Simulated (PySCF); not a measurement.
Match the calculated data to a structure.

All candidates are C4H7ClSi.

| technique | computed result |
| --- | --- |
| Triplet | lowest triplet excitation (Tamm–Dancoff): 4.07 eV [TDA PBE0/def2-SVPD] |
| Rotational structure | rotational constants A, B, C: 7.253, 1.027, 1.005 GHz [GFN2-xTB] |
| 1H NMR | chemical shifts (computed TMS as zero) by class: 6.06 (1 H), 3.84 (3 H), 3.05 (1 H), 2.50 (1 H), 2.31 (1 H) ppm [GIAO PBE0/pcSseg-1] |
| 13C NMR | chemical shifts (computed TMS as zero) by class: 142.8 (1 C), 140.2 (1 C), 43.2 (1 C), 24.0 (1 C) ppm [GIAO PBE0/pcSseg-1] |
| UV, first state | lowest singlet excitation: 6.25 eV (198 nm, f = 0.202) [TDDFT PBE0/def2-SVPD] |
| Dipole | 1.50 D [PBE0/def2-SVPD] |

Gas-phase values; electronic properties from PySCF, density fitting. Levels stand in brackets. Isolated species at its GFN2-xTB geometry, gas phase. Each NMR value is the plain mean over a class of atoms that symmetry, rotation or inversion makes alike.

Question: Which candidate is it?
A. `ClCC1=CC[SiH2]1`
B. `[SiH3][C@@H]1C=C(Cl)C1`
C. `C[SiH2]C#CCCl`
D. `Cl[C@H]1C=CC[SiH2]1`

Answer: B. It is `[SiH3][C@@H]1C=C(Cl)C1`. Numbering: `[SiH3:1][C@@H:2]1[CH:3]=[C:4]([Cl:5])[CH2:6]1`. Its formula, C4H7ClSi, gives 2 degrees of unsaturation: 1 ring and 1 π bond in the structure found. 4 carbons fall into 4 classes; from least to most shielded: alkene CH carbon [C3] (142.8 ppm), vinylic C–Cl carbon [C4] (140.2 ppm), allylic carbon [C6] (43.2 ppm), ring sp3 carbon bound to silicon [C2] (24.0 ppm). Hydrogen classes from least to most shielded: 1 H on an alkene CH carbon, C3 (6.06 ppm), 3 H on an SiH3 silicon, Si1 (3.84 ppm), 1 H on an allylic carbon, C6 (3.05 ppm), 1 H on an allylic carbon, C6 (2.50 ppm), 1 H on an sp3 carbon bound to silicon, C2 (2.31 ppm). By its constants the optimised geometry is a nearly prolate symmetric top.

The others, at the same levels:
- `C[SiH2]C#CCCl` fails: its computed 13C shifts are 110.3 (1 C), 95.3 (1 C), 38.3 (1 C), -5.2 (1 C) ppm, 1H shifts are 4.46 (2 H), 4.29 (2 H), 0.36 (3 H) ppm and rotational constant A is 5.443 GHz (against 7.253 GHz).
- `Cl[C@H]1C=CC[SiH2]1` fails: its computed 13C shifts are 142.6 (1 C), 142.2 (1 C), 50.2 (1 C), 16.4 (1 C) ppm, 1H shifts are 6.21 (1 H), 6.21 (1 H), 4.58 (1 H), 4.45 (1 H), 4.26 (1 H), 1.98 (1 H), 1.72 (1 H) ppm and rotational constant A is 3.785 GHz (against 7.253 GHz).
- `ClCC1=CC[SiH2]1` fails: its computed 13C shifts are 156.6 (1 C), 155.2 (1 C), 51.4 (1 C), 16.5 (1 C) ppm, 1H shifts are 7.07 (1 H), 5.00 (2 H), 4.13 (2 H), 1.82 (2 H) ppm and rotational constant A is 4.826 GHz (against 7.253 GHz).

Each candidate is one conformer, not necessarily the lowest. The conformers computed, where there is a choice (atom-mapped SMILES and torsion angles):
- `[Cl:1][CH2:2][C:3]1=[CH:4][CH2:5][SiH2:6]1`: Cl1–C2–C3–C4 119°

The conformers of `Cl[C@H]1C=CC[SiH2]1` aren't listed.

Timing: 8 timed runs behind this (inputs of 13 atoms) took 30 s to 1.9 min of wall time each (median 62 s), on one thread of Arm Neoverse N1 or Intel Xeon at 2.5 GHz. For example: PBE0/pcSseg-1 NMR shielding (4 runs), 30 to 69 s each; TDDFT PBE0/def2-SVPD, 54 s. This isn't a like-for-like benchmark. The hosts were shared with other jobs, which can slow a run.
